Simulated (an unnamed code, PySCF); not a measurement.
C2H12O2Si3, singlet, at a GFN2-xTB geometry, with bond 17-7 at 1.8 times its length. Base run: CASSCF(6,6)/STO-3G in PySCF.

Here is a job for PySCF.
```python
from pyscf import gto, scf, mcscf
import numpy

mol = gto.Mole()
mol.atom = '''
    Si    1.964021   -0.834999   -1.400583
    O     1.859639    0.242570   -0.201315
    Si    1.130284    1.005715    1.025886
    O    -0.429361    0.608028    1.123198
    Si   -1.824478    0.002968    0.529458
    C    -2.282807    0.911129   -1.075132
    C    -1.638282   -1.860819    0.212746
    H     1.864224   -2.182229   -0.836964
    H     3.274260   -0.576086   -1.991137
    H     0.877033   -0.596270   -2.353893
    H     1.223359    2.425576    0.717537
    H     1.749742    0.535794    2.255853
    H    -2.764245    0.290987    1.619392
    H    -2.353557    1.982537   -0.910511
    H    -3.237983    0.575405   -1.467208
    H    -1.533659    0.749542   -1.846350
    H    -0.343216   -2.214158   -1.211846
    H    -1.291171   -2.375741    1.103992
    H    -2.582477   -2.310607   -0.079421
'''
mol.basis = 'sto-3g'
mol.charge = 0
mol.spin = 0
mol.verbose = 4
mol.build()

mf = scf.RHF(mol)
mf.kernel()
mc = mcscf.CASSCF(mf, 6, 6)
mc.fix_spin_(ss=0.0)
mc.kernel()
occ = numpy.linalg.eigvalsh(mc.fcisolver.make_rdm1(mc.ci, mc.ncas, mc.nelecas))[::-1]
ss = mc.fcisolver.spin_square(mc.ci, mc.ncas, mc.nelecas)[0]
print('natural occupations', occ.round(4), ' <S^2>', round(ss, 4))
```

Programs used: unnamed code, PySCF; a row that names a program was run with it.

The base run was repeated with changes; each row names its change, and settings that it needs were set with it.

```csv
change,ΔE vs base (mEh),natural occupations,<S^2> of the state
base,0.000,1.99 1.98 1.73 0.27 0.02 0.01,0.00
orbitals = fixed (CASCI); correction = SC-NEVPT2,(withheld),2.00 2.00 1.83 0.17 0.00 0.00,0.00
"active space = 4 electrons, 5 orbitals",(withheld),(withheld),0.00
orbitals = fixed (CASCI),62.752,2.00 2.00 1.83 0.17 0.00 0.00,0.00
"active space = 2 electrons, 4 orbitals",28.264,1.73 0.27 0.00 0.00,0.00
state_average = 2 states,8.323,-,-
fix_spin_ = off,0.000,1.99 1.98 1.73 0.27 0.02 0.01,0.00
start = MP2 natural orbitals,(withheld),1.99 1.98 1.73 0.27 0.02 0.01,0.00
conv_tol = 1e-5,0.000,1.99 1.98 1.73 0.27 0.02 0.01,0.00
"active space = 6 electrons, 7 orbitals",-0.898,1.99 1.98 1.73 0.27 0.02 0.01 0.00,0.00
code = unnamed,-10.007,-,-
```

**Question.** Some entries are withheld; supply them.

**Answer.** 
- orbitals = fixed (CASCI); correction = SC-NEVPT2, ΔE vs base (mEh): -251.2
- active space = 4 electrons, 5 orbitals, ΔE vs base (mEh): 16.299
- active space = 4 electrons, 5 orbitals, natural occupations: 1.99 1.73 0.27 0.01 0.00
- start = MP2 natural orbitals, ΔE vs base (mEh): 1.481

Active orbitals are taken around the Fermi level unless the row says otherwise; CASSCF can end in different local minima, and two programs can end on different orbitals. State-averaged rows give the lowest state.
